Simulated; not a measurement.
All-electron atom: Pt II in [Xe] 4f14 5d9 (the NIST ground configuration).

Method: scalar-relativistic Kohn-Sham, PBEsol, spin-unpolarised, spherical densities, point nucleus; computed with a radial shooting solver on a logarithmic mesh with Libxc functionals.

Energy parts (hartree):
| part | energy |
|---|---|
| total | -18408.0259 |
| kinetic | 20533.7458 |
| electron-nucleus | -45731.6619 |
| Hartree | 7138.7300 |
| exchange-correlation | -348.8398 |

Orbitals (lengths in bohr, moments of r in powers of bohr; <r^-3> diverges for s and p1/2):
| orbital | occ. | eigenvalue (hartree) | <r^-3> |
|---|---|---|---|
| 1s | 2 | -2881.867 | - |
| 2s | 2 | -506.5209 | - |
| 2p | 6 | -439.0116 | 24230 |
| 3s | 2 | -119.2009 | - |
| 3p | 6 | -99.54608 | 5515 |
| 3d | 10 | -78.23887 | 690.0 |
| 4s | 2 | -25.83826 | - |
| 4p | 6 | -19.39317 | 1319 |
| 4d | 10 | -11.57116 | 143.6 |
| 4f | 14 | -2.87854 | 27.14 |
| 5s | 2 | -4.04672 | - |
| 5p | 6 | -2.36403 | 215.9 |
| 5d | 9 | -0.52674 | 11.86 |
| 6s | 0 | -0.47385 | - |
| 6p | 0 | -0.24122 | 13.98 |

The highest occupied level is 5d at -14.333 eV. Summed over all electrons, <r^2> = 48.89 bohr^2, which gives a Langevin (diamagnetic) susceptibility term of -38.7 x 10^-6 cm^3/mol. The density falls to 0.001 e/bohr^3 at r = 3.84 bohr. For comparison, the ionisation energy in NIST's Atomic Spectra Database is 18.6 eV (measured). In exact Kohn-Sham theory the highest level is minus the ionisation energy, but local and semilocal functionals leave it too shallow, through self-interaction and a potential that decays too fast; potentials with the right tail come closer.

Beside tabulated values, note that spin-unpolarised runs miss the spin-polarisation part of the exchange energy of open shells.

Timing: the calculation behind this took 0.16 s of wall time on one thread (processor not recorded).
